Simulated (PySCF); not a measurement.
A PySCF script (with the pyscf-properties extension) for the NMR shieldings of SMILES O=C(CC[SiH3])C[SiH2]S, C$_{4}$H$_{12}$OSSi$_{2}$, on a GFN2-xTB geometry:

```python
import basis_set_exchange as bse
import numpy as np
from pyscf import gto, dft
from pyscf.prop import nmr

atoms = """
O     0.148783    0.706540   -0.827689
C     0.322208   -0.425332   -0.421552
C    -0.823240   -1.270939    0.041282
C    -2.141588   -0.765364   -0.526377
Si   -2.337083    1.133809   -0.383699
C     1.708313   -0.966468   -0.322172
Si    2.894959    0.533170   -0.204993
S     2.329376    1.798471    1.429937
H    -0.834624   -1.187797    1.134053
H    -0.635683   -2.320908   -0.200482
H    -2.960803   -1.267803   -0.013804
H    -2.206125   -1.054105   -1.576296
H    -1.650557    1.637178    0.807711
H    -3.778350    1.334083   -0.139769
H    -2.016726    1.841149   -1.616098
H     1.922858   -1.515091   -1.239865
H     1.794209   -1.677467    0.499127
H     4.214392    0.048039    0.175850
H     2.898350    1.294115   -1.444193
H     1.146182    2.135399    0.941972
"""
names = dict.fromkeys(["O", "C", "Si", "S", "H"], "pcSseg-1")
basis = {el: gto.basis.parse(bse.get_basis(n, elements=[el], fmt="nwchem")) for el, n in names.items()}
mol = gto.M(atom=atoms, basis=basis, charge=0, verbose=0)
mf = dft.RKS(mol, xc="PBE0")
mf.grids.level = 2
mf.grids.alignment = dft.numint.BLKSIZE   # the property module wants whole blocks of grid points
mf.conv_tol = 1e-9
mf.kernel()

calc = nmr.RKS(mf)   # GIAO
C = mf.mo_coeff
Co = C[:, mf.mo_occ > 0]
resp = mf.gen_response(singlet=True, hermi=2)
def vind(x):   # induced exchange potential for any number of trial vectors
    d = np.einsum("pi,xij,qj->xpq", C, 2 * x.reshape(-1, C.shape[1], Co.shape[1]), Co, optimize=True)
    return np.einsum("xpq,pi,qj->xij", resp(d - d.transpose(0, 2, 1)), C, Co, optimize=True).ravel()
mo1, _ = nmr.rhf.solve_mo1(calc, with_cphf=vind)
sigma = calc.kernel(mo1)
for i, s in enumerate(sigma):   # ppm
    print("%2d %-2s %9.2f" % (i, mol.atom_pure_symbol(i), np.trace(s) / 3))
```

Task: What are the results?

Result: 
```
 0 O    -297.73
 1 C     -39.51
 2 C     141.85
 3 C     181.74
 4 Si    422.99
 5 C     150.98
 6 Si    384.05
 7 S     767.77
 8 H      29.40
 9 H      28.60
10 H      30.93
11 H      30.98
12 H      27.93
13 H      27.72
14 H      27.11
15 H      29.70
16 H      29.38
17 H      27.23
18 H      26.45
19 H      31.04
```

These numbers come from an equivalent density-fitted implementation of the same equations, which agrees with the script to about 0.01 ppm for H and up to a few tenths of a ppm for heavy atoms, so last digits may differ.

Task: Turn these shieldings into chemical shifts. Shifts are taken against calculated references (same method and geometry level): ¹⁷O (σ = 336.08 ppm) against H2O; ¹³C (σ = 186.93 ppm), ²⁹Si (σ = 349.16 ppm), ¹H (σ = 31.72 ppm) vs TMS; CS2 for ³³S (σ = 503.73 ppm).

Result: Averaging equivalent atoms: O 0: 633.8; C 1: 226.4; C 2: 45.1; C 5: 35.9; C 3: 5.2; Si 6: -34.9; Si 4: -73.8; S 7: -264; H 17/18: 4.88; H 12/13/14: 4.13; H 8/9: 2.72; H 15/16: 2.18; H 10/11: 0.76; H 19: 0.68 ppm. Unscaled 17O shifts of doubly bonded oxygen tend to come out too high, by tens of ppm or more. Experimental scales use liquid or dissolved standards, which lie at an offset from isolated H2O (liquid H2O: subtract about 36 ppm).

Size and cost of the density-fitted run: 217 basis functions, 36 s wall time on 1 thread of an Intel Xeon 6975P-C, shared host; peak memory 1.1 GiB.
